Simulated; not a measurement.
## Molecular dynamics of CH₁₀O₂Si₂

Input file:

```yaml
crystal:
  periodic: [false, false, false]
  atoms:
    - { symbol: Si, position_ang: [-0.2363, 1.0833, 0.1424] }
    - { symbol: H, position_ang: [1.2297, 0.42, -0.8258] }
    - { symbol: O, position_ang: [-1.2866, 0.6587, -0.9962] }
    - { symbol: C, position_ang: [-1.1758, 0.5206, -2.3798] }
    - { symbol: H, position_ang: [0.4922, 2.3445, 0.1564] }
    - { symbol: H, position_ang: [-1.2164, 1.11, 1.2219] }
    - { symbol: H, position_ang: [1.3739, -0.2479, -0.1213] }
    - { symbol: O, position_ang: [0.7775, -0.5059, 0.9851] }
    - { symbol: Si, position_ang: [0.8442, -1.4908, 2.2556] }
    - { symbol: H, position_ang: [-2.0195, -0.0765, -2.7291] }
    - { symbol: H, position_ang: [-0.2406, 0.0247, -2.6575] }
    - { symbol: H, position_ang: [-1.2081, 1.5031, -2.8593] }
    - { symbol: H, position_ang: [1.8257, -2.505, 1.8644] }
    - { symbol: H, position_ang: [-0.4609, -2.0953, 2.5169] }
    - { symbol: H, position_ang: [1.3008, -0.7436, 3.4263] }
magnetization:
  spin_polarized: true
basis:
  gaussian: { orbitals: STO-3G }
hamiltonian:
  xc: pbe0
  dispersion: d4
md:
  timestep: 0.5
  n_steps: 150
  ensemble: nve
  temperature: 600.0
  initial_velocities: maxwell_boltzmann
  seed: 774050
```

Launched with:

```bash
$ dft run input.yaml --threads 1 --pin off --max-ram 2048MiB --backend cpu --events-out ev --progress --plain --runs-dir out
```

It starts from a rough guess of a transition structure, not a stationary point.

Output, in part (step lines, the closing report, with atoms numbered from 0):

```
md step     0: t =     0.00 fs  T =   600.0 K  F+E_penalty+E_count = -20782.34220742 eV  E_kin = 1.008228 eV  conserved = -20781.33397943 eV  (25 SCF iters)
[... lines left out ...]
Total energy: -20784.05837602 eV, -763.8000573779 hartree
Atom 0 at    -0.486595     1.435215    -0.223767 Å, force    -2.298565     0.182641     0.776586 eV/Å
Atom 1 at     0.900172     1.545003    -0.485893 Å, force     0.887636    -0.402771    -0.174227 eV/Å
Atom 2 at    -1.463150     0.297983    -1.087087 Å, force     1.113291     0.587227    -2.098718 eV/Å
Atom 3 at    -1.443637     0.696207    -2.535728 Å, force    -0.694559    -1.162919     0.359138 eV/Å
Atom 4 at    -1.026192     2.773383    -0.429004 Å, force     0.130677    -0.174338     0.019508 eV/Å
Atom 5 at    -0.885733     0.988475     1.099798 Å, force     0.745415     0.314759     0.075177 eV/Å
Atom 6 at     2.746641    -1.540697     2.104824 Å, force    -1.268412     2.578963    -1.500731 eV/Å
Atom 7 at     2.057758    -0.782153     1.720975 Å, force     2.959871    -1.986426     0.958613 eV/Å
Atom 8 at     0.685793    -1.578445     2.291078 Å, force    -1.876780    -2.108856     1.021347 eV/Å
Atom 9 at    -1.198773    -0.143651    -3.229800 Å, force    -0.694214    -0.413330     0.721174 eV/Å
Atom 10 at    -0.703802     1.407953    -2.894286 Å, force     0.447059     1.168262     0.557012 eV/Å
Atom 11 at    -2.460307     1.081490    -2.777173 Å, force     0.378736    -0.077814    -0.260334 eV/Å
Atom 12 at    -0.067274    -2.317185     1.292935 Å, force     0.014267     0.591735    -0.354242 eV/Å
Atom 13 at    -0.211044    -0.681748     2.992602 Å, force     0.134904     0.005102    -0.096173 eV/Å
Atom 14 at     1.043772    -2.724603     3.153309 Å, force     0.020673     0.897765    -0.004129 eV/Å
Dipole moment:     0.259645     0.011545    -0.002473 e Å
```

The steps, from the saved trajectory:

```
time (fs)  T (K)  potential energy less start (eV)  conserved less start (meV/atom)
      0.0    600                             0.000                             0.00
      2.5    599                             0.003                             0.05
      5.0    759                            -0.268                            -0.09
      7.5    862                            -0.437                             0.14
     10.0   1166                            -0.956                            -0.30
     12.5   1073                            -0.794                             0.01
     15.0   1023                            -0.717                            -0.36
     17.5    721                            -0.203                             0.04
     20.0    745                            -0.243                            -0.03
     22.5    909                            -0.519                            -0.01
     25.0   1152                            -0.930                            -0.10
     27.5   1256                            -1.106                            -0.24
     30.0   1154                            -0.930                             0.01
     32.5   1151                            -0.929                            -0.18
     35.0   1205                            -1.017                            -0.07
     37.5   1299                            -1.176                            -0.04
     40.0   1420                            -1.380                            -0.13
     42.5   1396                            -1.338                            -0.03
     45.0   1373                            -1.302                            -0.20
     47.5   1350                            -1.260                             0.08
     50.0   1560                            -1.617                            -0.32
     52.5   1419                            -1.375                             0.11
     55.0   1428                            -1.394                            -0.15
     57.5   1272                            -1.128                             0.04
     60.0   1287                            -1.156                            -0.06
     62.5   1372                            -1.301                            -0.26
     65.0   1294                            -1.165                             0.10
     67.5   1519                            -1.549                            -0.23
     70.0   1480                            -1.477                             0.13
     72.5   1588                            -1.662                            -0.13
     75.0   1621                            -1.716                            -0.02
```

All steps were run. The conserved energy stayed within 0.36 meV per atom of its start (net change -0.021 meV per atom), so the integration is sound. The system heated up, since it started high on the potential surface and ran downhill. A run of 0.075 ps of so small a system gives no equilibrium averages. The orbitals stay closed-shell, which can raise the energy where a bond breaks towards radicals; this wasn't checked here. Limits of this set-up: minimal basis.

The step under study would form Si1–O8, H2–H7 and break Si1–H2, H7–O8. These pairs go: Si1–O8 2.06 → 3.90 Å, H2–H7 0.98 → 4.43 Å, Si1–H2 1.88 → 1.42 Å, H7–O8 1.28 → 1.09 Å. In the last frame they stand as before the step (other bonds may differ from the relaxed reactants and products). It ends as CH6OSi + H4OSi. Pairs count as bonded within 1.25 times the sum of covalent radii (0.12 Å more for H–H).

Last frame:

```xyz
15
Properties=species:S:1:pos:R:3
Si -0.487 1.435 -0.224
H 0.900 1.545 -0.486
O -1.463 0.298 -1.087
C -1.444 0.696 -2.536
H -1.026 2.773 -0.429
H -0.886 0.989 1.100
H 2.747 -1.541 2.105
O 2.058 -0.782 1.721
Si 0.686 -1.578 2.291
H -1.199 -0.144 -3.230
H -0.704 1.408 -2.894
H -2.460 1.081 -2.777
H -0.067 -2.317 1.293
H -0.211 -0.682 2.993
H 1.044 -2.725 3.153
```

The run took 9 min on 1 thread of Intel(R) Xeon(R) Platinum 8488C (Sapphire Rapids) (shared host), peak memory 0.2 GiB.
